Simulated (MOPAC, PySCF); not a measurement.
H8OSi3, SMILES `O[SiH]([SiH3])[SiH3]` (H–O–Si–Si torsion 57°), neutral singlet in the gas phase. 

Cartesian coordinates (Å):
SMILES: [SiH3][SiH]([SiH3])O
```xyz
12

O     -0.1283     0.2796     2.1025
Si    -0.1456    -0.4486     0.6112
Si     1.8812    -0.1697    -0.5417
Si    -1.9119     0.4974    -0.5944
H      0.5617     0.0148     2.7131
H     -0.3788    -1.9210     0.7378
H      1.8336    -0.9241    -1.8245
H      3.0248    -0.6842     0.2647
H      2.1335     1.2661    -0.8410
H     -3.2110     0.3223     0.1087
H     -1.6731     1.9482    -0.8181
H     -1.9862    -0.1807    -1.9183
```
Charge 0, multiplicity 1.

All levels are single points at this geometry (PBE0-D3(BJ)/def2-TZVP); Pople sets use spherical d functions. Orbital energies aren't observables, and empty levels follow the basis.

| level | HOMO (eV) | LUMO (eV) | gap (eV) | dipole (D) | vertical IE, Delta-SCF (eV) |
|---|---|---|---|---|---|
| M06-2X/def2-TZVP in PySCF | -8.60 | 0.02 | 8.62 | 1.24 | 9.53 |
| B3LYP/6-31G* in PySCF | -7.28 | -0.58 | 6.70 | 1.32 | 9.36 |
| BP86/6-31G* in PySCF | -6.44 | -1.29 | 5.15 | 1.30 | – |
| M06-2X/6-31G* in PySCF | -8.53 | 0.35 | 8.88 | 1.34 | – |
| PBE/6-31G* in PySCF | -6.33 | -1.26 | 5.07 | 1.29 | 9.10 |
| SVWN5/6-31G* in PySCF | -6.39 | -1.41 | 4.97 | 1.31 | 9.19 |
| HF/STO-3G in PySCF | -7.50 | 10.07 | 17.58 | 1.06 | – |
| PM3 in MOPAC | -8.98 | -1.52 | 7.46 | 0.98 | – |
| PM6 in MOPAC | -8.20 | -0.94 | 7.26 | 1.48 | – |
